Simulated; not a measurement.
Reactions of C₃H₉BrGe, SMILES `[CH3][Ge]([CH3])([CH3])[Br]`.

Computed with an electronic-structure code on PBE0-D4/def2-TZVP structures; ΔE is electronic, products minus reactants. CCSD(T)/CBS is the MP2 limit (def2-TZVPP, def2-QZVPP) plus CCSD(T) − MP2 in def2-TZVPP, frozen cores. This one scheme is used for every species. Double bonds are as drawn, so ΔE can hold a change between cis and trans. DFT in def2-TZVPP. B3LYP here is the variant with VWN-RPA as its local correlation; programs differ in this. Triplets are unrestricted, without spin–orbit coupling. For Br, Ge outer-core shells are correlated without core-valence functions, which leaves a few kJ/mol of doubt a bond. Scalar relativity is left out up to krypton. One conformer a species, not always the lowest.

```tsv
reaction	CCSD(T)/CBS(def2) (kcal/mol)
`[CH3][Ge]([CH3])([CH3])[Br]` + H₂ → `[CH3][GeH]([CH3])[Br]` + CH₄	?
`[CH3][Ge]([CH3])([CH3])[Br]` → `[CH3][GeH]([CH3])[Br]` + `[CH2]` (triplet)	?
`[CH3][Ge]([CH3])([CH3])[Br]` + `O[SiH](O)Br` → `CO[SiH](O)Br` + `[CH3][GeH]([CH3])[Br]`	23.0
`[CH3][Ge]([CH3])([CH3])[Br]` + H₂ → `[CH3][GeH]([CH3])[CH3]` + HBr	21.3
`[CH3][Ge]([CH3])([CH3])[Br]` + `OCS` → `COCS` + `[CH3][GeH]([CH3])[Br]`	16.9
`[CH3][Ge]([CH3])([CH3])[Br]` + HCl → `[CH3][Ge]([CH3])([CH3])[Cl]` + HBr	2.5
`[CH3][Ge]([CH3])([CH3])[Br]` + `N/C=C/C=O` → `CN/C=C/C=O` + `[CH3][GeH]([CH3])[Br]`	?
`[CH3][Ge]([CH3])([CH3])[Br]` + `C=CCCCCC` → `C=CCCCCCC` + `[CH3][GeH]([CH3])[Br]`	10.1
`[CH3][Ge]([CH3])([CH3])[Br]` + CH₄ → `[CH3][Ge]([CH3])([CH3])[CH3]` + HBr	29.4
`[CH3][Ge]([CH3])([CH3])[Br]` + `C#N` → `[CH3][Ge]([CH3])([CH3])[C]#N` + HBr	14.9
```

Fill in the missing values. (An estimate is asked.)

The program gave: `[CH3][Ge]([CH3])([CH3])[Br]` + H₂ → `[CH3][GeH]([CH3])[Br]` + CH₄: -6.2 kcal/mol; `[CH3][Ge]([CH3])([CH3])[Br]` → `[CH3][GeH]([CH3])[Br]` + `[CH2]` (triplet): +114.0 kcal/mol; `[CH3][Ge]([CH3])([CH3])[Br]` + `N/C=C/C=O` → `CN/C=C/C=O` + `[CH3][GeH]([CH3])[Br]`: +16.5 kcal/mol.

Largest T1 diagnostic: 0.016, for `N/C=C/C=O`.

Wall-clock times of runs on species here (2 to 24 atoms): PBE0-D4/def2-TZVPP single point (20 runs), 0.05 to 12 s each on 2 to 4 threads, plus one NVIDIA H100 GPU for 5 of the runs; PBE0-D4/def2-TZVP vibrational analysis (14 runs), 0.15 s to 6 min each on 2 to 4 threads, plus one NVIDIA H100 GPU for 3 of the runs. They ran on various AMD EPYC, Arm Neoverse and Intel Xeon processors (where recorded). Some hosts and some GPUs were shared, and the program was a development build.
